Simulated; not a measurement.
Reading a saddle point

A first-order saddle point of CH8AlAsO, singlet, PBE0-D4/def2-TZVP, with one imaginary mode of 1064i cm⁻¹:

```xyz
12
angstrom
Al -0.7647 0.7167 1.0817
O 0.4566 -0.5414 0.6198
C 0.1650 -1.8054 0.0569
H -2.2425 0.3273 0.6629
H -0.3527 1.5737 2.3410
H 0.5732 0.4604 -0.2697
As 0.1540 2.0832 -0.9725
H -0.4807 -1.7162 -0.8245
H -0.3445 -2.4333 0.7927
H 1.0972 -2.2931 -0.2341
H 0.0881 1.3319 -2.2840
H 1.6510 2.2960 -0.9700
```

Program: an electronic-structure code. Basis: def2-TZVPP and def2-QZVPP. Cores are frozen in the correlated methods. Filled d shells of the heavier atoms are correlated. The def2 sets are not built for correlating such inner shells, so the correlated values are less sure here. Extrapolation: Hartree–Fock as exp(−7.88 √X), correlation as X^−2.97.

Question: Which contacts change along the imaginary mode, and what lies on either side? (Judge from chemistry; the calculation decides.)

Answer: The calculation gives: The step is CH₅AlO ([CH3][O][AlH2]) + AsH₃ → AlAsH₄ ([AlH2][AsH2]) + CH₄O ([CH3][OH]) (still joined by a long Al–O bond), with the molecules in contact on both sides. Shortening one way: Al1–As7, O2–H6; lengthening the same way: Al1–O2, H6–As7.
```json
{"pair": "Al1–As7", "one side (Å)": "2.71", "saddle (Å)": "2.63", "other side (Å)": "2.47"}
{"pair": "O2–H6", "one side (Å)": "3.96", "saddle (Å)": "1.34", "other side (Å)": "0.97"}
{"pair": "Al1–O2", "one side (Å)": "1.71", "saddle (Å)": "1.81", "other side (Å)": "1.98"}
{"pair": "H6–As7", "one side (Å)": "1.51", "saddle (Å)": "1.82", "other side (Å)": "3.08"}
```

Question: Which side is lower, and how far does the saddle lie above each? (An estimate is asked for; the value comes from the calculation.)

Answer: The calculation gives: The side with Al1–O2, H6–As7 short is lower by 2.28 kcal/mol; the saddle lies 24.38 kcal/mol above it and 22.09 kcal/mol above the other (CCSD(T) at an estimated basis limit (MP2 extrapolated from triple and quadruple zeta, plus CCSD(T) − MP2 in triple zeta); electronic energies).

No T1 diagnostic of these runs exceeds 0.012.

Labels in which every atom is bracketed show which atoms are joined, not bond orders.

For scale, one of the runs: CCSD(T)/def2-TZVPP, 264 basis functions, launched by `dft run in.yaml --threads 8 --pin off --events-out ev --progress --plain --max-ram 19148MiB`. Hardware: 8 CPU threads of an Arm Neoverse V2, shared host. Wall time 2.2 min; peak host memory 6.4 GiB.
